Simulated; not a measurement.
Reactions of `C[O][GaH][SH]`.

Program: an electronic-structure code. Geometries: PBE0-D4/def2-TZVP. ΔE: electronic, gas phase. CCSD(T)/CBS adds triple-zeta CCSD(T) − MP2 to the extrapolated MP2 energy (def2 sets, frozen cores). This one scheme is used for every species. DFT in def2-TZVPP. Elements past krypton have def2 core potentials. For Ga, Sn outer-core shells are correlated without core-valence functions, which leaves a few kJ/mol of doubt a bond. Scalar relativity is left out up to krypton. One conformer a species, not always the lowest.

```tsv
reaction	CCSD(T)/CBS(def2) (kJ/mol)
`C[O][GaH][SH]` + H₂S → `[SH][GaH][SH]` + CH₃OH	?
`C[O][GaH][SH]` + `[OH][Sn][SH]` → `[SH][GaH][SH]` + `C[O][Sn][OH]`	-10
`C[O][GaH][SH]` + `[AlH2][CH2][SiH3]` → `[SiH3][CH2][GaH][SH]` + `C[O][AlH2]`	?
`C[O][GaH][SH]` + `C[O][Al]([OH])[F]` → `C[O][GaH][O]C` + `[OH][Al]([F])[SH]`	55
`C[O][GaH][SH]` + `CBN[SiH3]` → `C[O][GaH][CH3]` + `[SiH3]NBS`	32
`C[O][GaH][SH]` + `CS[SiH](F)[SiH3]` → `[SiH3][GaH][SH]` + `CO[SiH](F)SC`	-82
`C[O][GaH][SH]` + `O=CO[SiH3]` → `C[O][Ga]([SH])[O][SiH3]` + `C=O`	?
`C[O][GaH][SH]` + `COB(C)S` → `C[O][Ga]([SH])[SH]` + `CBOC`	-17
`C[O][GaH][SH]` + `C[O][Ga]([CH3])[NH2]` → `C[O][Ga]([SH])[O]C` + `[CH3][GaH][NH2]`	11
`C[O][GaH][SH]` + `FCO[SiH3]` → `C[O][Ga]([F])[SH]` + `CO[SiH3]`	-128
```

(1) Fill in the missing values. (An estimate is asked.)

Largest T1 diagnostic: 0.017, for `C[O][Sn][OH]`.

## Answers

(1) The program gave: `C[O][GaH][SH]` + H₂S → `[SH][GaH][SH]` + CH₃OH: -34.7 kJ/mol; `C[O][GaH][SH]` + `[AlH2][CH2][SiH3]` → `[SiH3][CH2][GaH][SH]` + `C[O][AlH2]`: -75.0 kJ/mol; `C[O][GaH][SH]` + `O=CO[SiH3]` → `C[O][Ga]([SH])[O][SiH3]` + `C=O`: -39.5 kJ/mol.

Wall times of runs on species here (3 to 13 atoms): PBE0-D4/def2-TZVPP single point (30 runs), 0.25 to 8 s each on 2 to 4 threads, plus one NVIDIA H100 GPU for 4 of the runs; PBE0-D4/def2-TZVP vibrational analysis (24 runs), 2.9 s to 4 min each on 2 to 4 threads, plus one NVIDIA H100 GPU for 2 of the runs. They ran on various AMD EPYC, Arm Neoverse and Intel Xeon processors (where recorded). Some hosts and some GPUs were shared with other jobs. The program was a development build.
